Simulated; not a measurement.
Sc14+, configuration 1s1 2s2 2p4 (not the ground configuration).

All-electron calculation, scalar-relativistic Kohn-Sham, PBEsol, spin-polarised, spherical densities, finite nucleus; open shells are filled with parallel spins first; Fermi nuclear charge, rms radius 3.5459 fm. Program: a radial shooting solver on a logarithmic mesh with Libxc functionals.

Energy parts (hartree):
| part | energy |
|---|---|
| total | -480.06281 |
| kinetic | 483.87871 |
| electron-nucleus | -1033.60543 |
| Hartree | 89.83978 |
| exchange-correlation | -20.17587 |

Orbitals (lengths in bohr, moments of r in powers of bohr; <r^-3> diverges for s and p1/2; r(90%) holds 90 % of the orbital's charge):
| orbital | occ. | eigenvalue (hartree) | <r^-3> | r(90%) |
|---|---|---|---|---|
| 1s up | 1 | -190.9764 | - | 0.128 |
| 1s down | 0 | -186.7007 | - | 0.129 |
| 2s up | 1 | -35.98580 | - | 0.482 |
| 2s down | 1 | -35.28721 | - | 0.488 |
| 2p up | 3 | -33.73414 | 296.3 | 0.439 |
| 2p down | 1 | -32.93157 | 281.9 | 0.447 |

The highest occupied level is 2p down at -896.11 eV. The configuration is held as typed, so some empty levels lie below it. Summed over all electrons, <r^2> = 0.6001 bohr^2, which gives a Langevin (diamagnetic) susceptibility term of -0.475 x 10^-6 cm^3/mol. The density falls to 0.001 e/bohr^3 at r = 0.99 bohr. The spin density at the nucleus is 3434 e/bohr^3 (1s 3428, 2s 6). The electron density at the nucleus is 4119 e/bohr^3 (large components only). Spin moment in Bohr magnetons: 3.

The run behind this needed 0.07 s on one thread (processor not recorded).
